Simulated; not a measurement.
Re4+, 71 electrons, occupied as [Xe] 4f14 5d3 (the NIST ground configuration).

Calculated with a radial shooting solver on a logarithmic mesh with Libxc functionals: scalar-relativistic Kohn-Sham, BLYP, spin-polarised, spherical densities, point nucleus; open shells are filled with parallel spins first (spin-orbit coupling, left out, can overturn this in heavy ions).

Energy parts (eV):
total: -454154.68
kinetic: 502013.71
electron-nucleus: -1121141.52
Hartree: 173954.50
exchange-correlation: -8981.37

Orbitals (lengths in bohr, moments of r in powers of bohr; r(max) is where P^2 peaks):
orbital  occ.  eigenvalue (eV)   r(max)       <r^4>   <1/r>      <r>
1s up       1        -71719.86  0.01124   5.451e-07   88.81  0.01803
1s down     1        -71719.86  0.01124   5.451e-07   88.81  0.01803
2s up       1        -12471.99  0.06451  0.00008159   20.77  0.07620
2s down     1        -12471.80  0.06451  0.00008159   20.77  0.07620
2p up       3        -10889.03  0.05302  0.00006451   18.75  0.06834
2p down     3        -10888.88  0.05302  0.00006451   18.75  0.06834
3s up       1        -2921.532   0.1819    0.002990   7.694   0.1974
3s down     1        -2921.473   0.1820    0.002990   7.694   0.1974
3p up       3        -2454.901   0.1803    0.003231   7.086   0.1979
3p down     3        -2454.833   0.1803    0.003231   7.086   0.1979
3d up       5        -1926.244   0.1468    0.002493   6.691   0.1792
3d down     5        -1926.114   0.1468    0.002493   6.691   0.1792
4s up       1        -644.7883   0.4125     0.06956   3.275   0.4405
4s down     1        -644.6057   0.4125     0.06955   3.275   0.4405
4p up       3        -491.7504   0.4329     0.09287   2.972   0.4686
4p down     3        -491.5792   0.4330     0.09280   2.971   0.4686
4d up       5        -299.8850   0.4431      0.1350   2.648   0.5001
4d down     5        -299.6829   0.4432      0.1345   2.648   0.4999
4f up       7         -86.9241   0.4166      0.3913   2.164   0.5799
4f down     7         -86.5486   0.4165      0.3773   2.171   0.5768
5s up       1        -130.0089   0.9367       2.060   1.300    1.030
5s down     1        -128.4182   0.9333       2.022   1.308    1.025
5p up       3         -91.3113    1.057       3.775   1.106    1.187
5p down     3         -89.3080    1.051       3.734   1.113    1.182
5d up       3         -46.7185    1.350       13.63  0.8018    1.598
5d down     0         -44.4935    1.344       14.62  0.7971    1.615

The highest occupied level is 5d up at -46.718 eV. Spin moment in Bohr magnetons: 3. The density falls to 0.001 e/bohr^3 at r = 3.17 bohr. For comparison, the ionisation energy in NIST's Atomic Spectra Database is 52 eV (theoretical). In exact Kohn-Sham theory the highest level is minus the ionisation energy, but local and semilocal functionals leave it too shallow, through self-interaction and a potential that decays too fast; potentials with the right tail come closer.

Timing: the calculation behind this took 0.38 s on one thread (processor not recorded).
